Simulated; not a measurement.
Reactions of CH$_{6}$FNSi$_{2}$, SMILES `N[Si]1(F)C[SiH2]1`.

Computed with an electronic-structure code on PBE0-D4/def2-TZVP structures; ΔE is electronic, products minus reactants. CCSD(T)/CBS adds triple-zeta CCSD(T) − MP2 to the extrapolated MP2 energy (def2 sets, frozen cores). This one scheme is used for every species, atoms too. For atomizations the MP2-based limit and the directly extrapolated one differ by several kJ/mol either way, and by 10 to 25 for some Ge, Se and Sn compounds, so smaller differences from it don't rank the levels. Functionals use def2-TZVPP. Open shells (•) are unrestricted, without spin–orbit coupling. Spin–orbit coupling would lower the free atoms: a little for C, F, Si. def2 core potentials past Kr. For Zr outer-core shells are correlated without core-valence functions, so the limit isn't a true one: a few kJ/mol of doubt a bond, and 10 to 20 or more in all where bonds break to atoms. Each species was taken in one conformer, which may not be the lowest. Close contacts that the SMILES don't draw, and that count in the energies: H···Si 1.65 Å in `C[Si]1(N)C[SiH2]1`.

```json
{"reaction": "`N[Si]1(F)C[SiH2]1` + H₂O → `O[Si]1(F)C[SiH2]1` + NH₃", "PBE0-D4 (kJ/mol)": "-33"}
{"reaction": "`N[Si]1(F)C[SiH2]1` + H₂S → `F[Si]1(S)C[SiH2]1` + NH₃", "PBE0-D4 (kJ/mol)": "-8"}
{"reaction": "`N[Si]1(F)C[SiH2]1` + `[NH2][AlH][OH]` → `O[Si]1(F)C[SiH2]1` + `[NH2][AlH][NH2]`", "PBE0-D4 (kJ/mol)": "15"}
{"reaction": "`N[Si]1(F)C[SiH2]1` → `F[SiH]1C[SiH2]N1`", "PBE0-D4 (kJ/mol)": "-171"}
{"reaction": "`N[Si]1(F)C[SiH2]1` → `CN1[SiH2][SiH]1F`", "PBE0-D4 (kJ/mol)": "20"}
{"reaction": "`N[Si]1(F)C[SiH2]1` + H₂O → `N[Si]1(O)C[SiH2]1` + H–F", "PBE0-D4 (kJ/mol)": "40"}
{"reaction": "`N[Si]1(F)C[SiH2]1` → C• + F• + 6 H• + N• + 2 Si•", "PBE0-D4 (kJ/mol)": "3911"}
{"reaction": "`N[Si]1(F)C[SiH2]1` → `FC1([SiH3])N[SiH2]1`", "PBE0-D4 (kJ/mol)": "305"}
{"reaction": "`N[Si]1(F)C[SiH2]1` + CH₄ → `C[Si]1(N)C[SiH2]1` + H–F", "PBE0-D4 (kJ/mol)": "149"}
{"reaction": "`N[Si]1(F)C[SiH2]1` + `C#[C][Zr]([OH])([OH])[OH]` → `N[Si]1(O)C[SiH2]1` + `C#[C][Zr]([OH])([OH])[F]`", "PBE0-D4 (kJ/mol)": "-13"}
```

Q: Give the CCSD(T)/CBS values in the same order. (Estimate.)

A: Computed: -35, -4, 13, -186, 19, 41, 3928, 312, 153, -7 kJ/mol.

Largest T1 diagnostic: 0.017, for `C#[C][Zr]([OH])([OH])[F]`.

Wall times of runs on species here (2 to 14 atoms): PBE0-D4/def2-TZVPP single point (17 runs), 0.15 to 6 s each; PBE0-D4/def2-TZVP relaxation (17 runs), 0.6 to 87 s each; PBE0-D4/def2-TZVP vibrational analysis (13 runs), 0.8 s to 5.2 min each; CCSD(T)/def2-TZVPP single point (17 runs), 0.25 s to 7.9 min each. They ran on 2 to 4 threads of various AMD EPYC, Arm Neoverse and Intel Xeon processors (where recorded). Some hosts were shared, so the times are rough. The program was a development build.
